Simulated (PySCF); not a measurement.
**Calculated properties of `C1C=CC(CO)C=1`**

Species: C6H8O.
Structure used (PBE0-D3(BJ)/def2-SVP), in Å, numbered top down from 1:
```xyz
15
C6H8O angstrom
O     -1.5855    0.6668   -1.1155
C     -1.3541    1.0682    0.1997
C     -0.0839    0.4453    0.7950
C      1.1553    0.6901   -0.0143
C      1.7094   -0.4899   -0.3580
C      0.8935   -1.5788    0.1888
C     -0.1478   -1.0545    0.8695
H     -1.3981   -0.2787   -1.1654
H     -2.2065    0.8231    0.8670
H     -1.2608    2.1662    0.1940
H      0.0436    0.8620    1.8140
H      1.5121    1.6838   -0.2880
H      2.6143   -0.6301   -0.9515
H      1.1157   -2.6411    0.0697
H     -0.9264   -1.6046    1.4011
```

Structural features include: C=C double bond and alcohol.

PBE0-D3(BJ)/def2-SVP geometry optimisation, gas phase (PySCF):

```yaml
Rotational_constants_A_B_C: 4.917, 2.267, 2.078 GHz
```

From B3LYP/def2-SVPD ground state, ΔSCF and vertical TDDFT (core frozen in the response) (PySCF):

```yaml
Dipole_moment: 1.67 D
HOMO_energy: -6.39 eV
LUMO_energy: -1.17 eV
HOMO–LUMO_gap: 5.22 eV
Lowest_singlet_excitation: 4.78 eV (259 nm, f = 0.054)
Strongest_line_among_the_10_lowest_singlet_transitions: S1 at 4.78 eV (259 nm, f = 0.054)
Lowest_triplet_excitation_Tamm–Dancoff: 3.00 eV
Static_isotropic_polarisability: 72.8 au
Vertical_ionisation_energy: 8.58 eV
Electronic_spatial_extent_⟨r²⟩_about_the_centre_of_nuclear_charge: 687 bohr²
```

CAM-B3LYP/pcSseg-2 ground state and GIAO shieldings, non-relativistic (PySCF):

```yaml
13C_chemical_shifts_computed_TMS_as_zero_by_class: 153.2 (C4/C7), 148.9 (C5/C6), 65.1 (C2), 63.7 (C3) ppm
1H_chemical_shifts_computed_TMS_as_zero_by_class: 6.87 (H13/H14), 6.79 (H12/H15), 4.05 (H9/H10), 3.29 (H11), 0.18 (H8) ppm
Isotropic_shieldings_of_nuclei_other_than_C_and_H_by_class: 317 (O1) ppm
```

**B3LYP/pcJ-1 indirect spin-spin coupling, non-relativistic, gas phase; spin–dipole term left out (PySCF)**

```yaml
Largest_of_the_computed_one-bond_spin–spin_couplings_means_over_like_bonds: 13C–1H +179.4 (C4–H12 and 1 like it), 13C–1H +173.4 (C5–H13 and 1 like it), 13C–1H +149.4 (C2–H9 and 1 like it), 13C–1H +130.1 (C3–H11), 17O–1H -72.6 (O1–H8), 13C–13C +70.9 (C4–C5 and 1 like it), 13C–13C +54.0 (C5–C6), 13C–13C +41.8 (C3–C4 and 1 like it) Hz
```

Monoisotopic mass (most abundant isotopes): 96.0575 u.

The largest Löwdin shares of the LUMO are 0.19 on C4, 0.19 on C7, 0.18 on C6 and 0.15 on C5. With B = h/(8π²I), that is 505.379 GHz u Å² over I, the principal moments of inertia are 102.8, 222.9 and 243.2 u Å² (most abundant isotopes). S1 lies 0.44 eV below the HOMO–LUMO gap; its leading configuration is HOMO→LUMO, weight 0.97. The dipole matches unit charges of opposite sign 0.35 Å apart (1 e·Å = 4.8032 D). The principal polarisabilities are 58.4, 73.9 and 86.0 au; their mean is the isotropic value. The rotational constants make it an asymmetric top with κ = (2B − A − C)/(A − C) = -0.87, nearer the prolate limit (−1). The polarisability is 10.78 Å³ as a volume (1 au = 0.148185 Å³), or 1.40 au for each of the 52 electrons.

 NMR classes are plain means over equivalent atoms (diastereotopic ones count apart unless rotation or inversion swaps them), as if these changed places fast; in this geometry the members of some classes differ.

One conformer stands for the species.

Wall-clock times with 15 atoms in the input: PBE0-D3(BJ)/def2-SVP geometry optimisation, 36 s; B3LYP/pcJ-1 indirect spin-spin coupling, 46 s; TDDFT B3LYP/def2-SVPD, 60 s; CAM-B3LYP/pcSseg-2 NMR shielding, 83 s. They ran on one thread (processor not recorded). This isn't a like-for-like benchmark.
